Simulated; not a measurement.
Reactions of `[NH2][Sc]([O][SiH3])[O][SiH3]`.

Program: an electronic-structure code. Geometries: PBE0-D4/def2-TZVP. ΔE: electronic, gas phase. CCSD(T)/CBS is the MP2 limit (def2-TZVPP, def2-QZVPP) plus CCSD(T) − MP2 in def2-TZVPP, frozen cores. This one scheme is used for every species. Functionals use def2-TZVPP. B3LYP here is the variant with VWN-RPA as its local correlation; programs differ in this. For Ge, Sc, Se outer-core shells are correlated without core-valence functions, which leaves a few kJ/mol of doubt a bond. Scalar relativity is left out up to krypton. Each species was taken in one conformer, which may not be the lowest.

```tsv
reaction	ωB97M-V (eV)	B2PLYP (eV)	B3LYP-D4 (eV)
`[NH2][Sc]([O][SiH3])[O][SiH3]` + `C=C1CC1F` → `C=C1CC1(F)[SiH3]` + `[NH2][Sc]([OH])[O][SiH3]`	1.17	1.25	1.20
`[NH2][Sc]([O][SiH3])[O][SiH3]` + `[NH2][AlH][SeH]` → `[SiH3][NH][AlH][SeH]` + `[NH2][Sc]([OH])[O][SiH3]`	0.56	0.63	0.59
`[NH2][Sc]([O][SiH3])[O][SiH3]` + `C[CH2][GeH3]` → `C[CH2][GeH2][SiH3]` + `[NH2][Sc]([OH])[O][SiH3]`	0.97	1.03	0.97
`[NH2][Sc]([O][SiH3])[O][SiH3]` + `O=CO` → `O=CO[SiH3]` + `[NH2][Sc]([OH])[O][SiH3]`	0.32	0.35	0.35
`[NH2][Sc]([O][SiH3])[O][SiH3]` + `OB(O[SiH3])O[SiH3]` → `[SiH3]OB(O[SiH3])O[SiH3]` + `[NH2][Sc]([OH])[O][SiH3]`	0.08	0.09	0.09
`[NH2][Sc]([O][SiH3])[O][SiH3]` + `[SiH3]C1=CN1` → `[SiH3]C1=CN1[SiH3]` + `[NH2][Sc]([OH])[O][SiH3]`	0.88	0.90	0.85
```

Task: Give the CCSD(T)/CBS values in the same order. (An estimate is asked.)

Result: Computed: 1.21, 0.60, 0.99, 0.35, 0.11, 0.91 eV.

Largest T1 diagnostic: 0.016, for `O=CO`.

Wall-clock times of runs on species here (5 to 16 atoms): PBE0-D4/def2-TZVPP single point (14 runs), 1.6 to 6.5 s each on 2 to 4 threads, plus one NVIDIA H100 GPU for 5 of the runs; CCSD(T)/def2-QZVPP single point (2 runs), 23 s to 8 min each on 2 threads, plus one NVIDIA H100 GPU for one of the runs. They ran on various AMD EPYC, Arm Neoverse and Intel Xeon processors. The hosts and some GPUs were shared, so the times are rough. The program was a development build.
